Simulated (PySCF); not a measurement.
C3H4O2SSi.
Atom-mapped SMILES: `[O:1]=[CH:2][Si@@H:3]1[CH2:4][C:5](=[S:6])[O:7]1` (hydrogens: H8 on C2; H9 on Si3; H10, H11 on C4)

The same species was optimised twice, with GFN2-xTB and with PBE0-D3(BJ)/def2-SVP (PySCF), and the same property calculations (PySCF, gas phase) were run on both structures.

```
      coordinate  GFN2-xTB  PBE0-D3(BJ)/def2-SVP  change
      Si3–O7 (Å)     1.699                 1.739  +0.040
      Si3–C4 (Å)     1.920                 1.881  -0.039
       C4–C5 (Å)     1.502                 1.528  +0.026
       C5=S6 (Å)     1.603                 1.613  +0.010
       O1=C2 (Å)     1.201                 1.206  +0.005
      C2–Si3 (Å)     1.916                 1.918  +0.002
       C5–O7 (Å)     1.354                 1.355  +0.001
   O1–C2–Si3 (°)     123.4                 119.3    -4.1
   C2–Si3–O7 (°)     109.6                 112.5    +2.9
   Si3–O7–C5 (°)      96.5                  94.3    -2.2
    C4–C5–S6 (°)     131.6                 130.0    -1.6
   C4–Si3–O7 (°)      76.6                  77.9    +1.3
   C2–Si3–C4 (°)     118.1                 117.0    -1.1
    S6–C5–O7 (°)     124.7                 125.7    +1.0
    C4–C5–O7 (°)     103.8                 104.3    +0.5
O1–C2–Si3–C4 (°)      -127                  -109     +18
```

Rotational constants: A = 6586, B = 842.4, C = 820.2 MHz (GFN2-xTB) against A = 6291, B = 845.3, C = 831.9 MHz (PBE0-D3(BJ)/def2-SVP). Point groups within 0.08 Å: C1 and C1.

On the GFN2-xTB structure: HOMO (eV) -6.78 [PBE0/pcSseg-1]; LUMO (eV) -2.54 [PBE0/pcSseg-1]; dipole (D) 2.50 [PBE0/pcSseg-1]; GIAO shielding of O1 (ppm) -637.3 [PBE0/pcSseg-1]; GIAO shielding of C2 (ppm) -53.1 [PBE0/pcSseg-1]; GIAO shielding of Si3 (ppm) 375.0 [PBE0/pcSseg-1]; GIAO shielding of C4 (ppm) 145.0 [PBE0/pcSseg-1]; GIAO shielding of C5 (ppm) -39.4 [PBE0/pcSseg-1]; GIAO shielding of S6 (ppm) 11.9 [PBE0/pcSseg-1]; GIAO shielding of O7 (ppm) 1.5 [PBE0/pcSseg-1].

**Question.** What do these properties become on the PBE0-D3(BJ)/def2-SVP structure?

**Answer.** 
```
                                    property          level  on GFN2-xTB  on PBE0-D3(BJ)/def2-SVP  change
                                   HOMO (eV)  PBE0/pcSseg-1        -6.78                    -6.76   +0.02
                                   LUMO (eV)  PBE0/pcSseg-1        -2.54                    -2.47   +0.07
                                  dipole (D)  PBE0/pcSseg-1         2.50                     2.21   -0.29
energy, GFN2-xTB geometry as zero (kcal/mol)  PBE0/pcSseg-1          0.0                     -1.8    -1.8
                  GIAO shielding of O1 (ppm)  PBE0/pcSseg-1       -637.3                   -634.0    +3.3
                  GIAO shielding of C2 (ppm)  PBE0/pcSseg-1        -53.1                    -57.7    -4.6
                 GIAO shielding of Si3 (ppm)  PBE0/pcSseg-1        375.0                    371.1    -3.9
                  GIAO shielding of C4 (ppm)  PBE0/pcSseg-1        145.0                    145.5    +0.5
                  GIAO shielding of C5 (ppm)  PBE0/pcSseg-1        -39.4                    -41.9    -2.5
                  GIAO shielding of S6 (ppm)  PBE0/pcSseg-1         11.9                     -6.7   -18.6
                  GIAO shielding of O7 (ppm)  PBE0/pcSseg-1          1.5                    -16.9   -18.4
```

The heavy atoms differ by 0.116 Å rms after alignment. Among bonds between heavy atoms Si3–C4 and Si3–O7 change most and about equally (-0.039 to +0.040 Å). Changes are differences of the printed values. Neither structure is proved a minimum here.

Shape of the structure used: `[O:1]=[CH:2][Si@@H:3]1[CH2:4][C:5](=[S:6])[O:7]1`: O1–C2–Si3–C4 -109°.

Wall times with 11 atoms in the input: PBE0/pcSseg-1 NMR shielding (2 runs), 14 to 79 s each; PBE0-D3(BJ)/def2-SVP geometry optimisation, 83 s. They ran on one thread of Arm Neoverse V1 or Intel Xeon at 2.5 GHz. Each time covers all that its run computed. The hosts were shared with other jobs, which can slow a run.
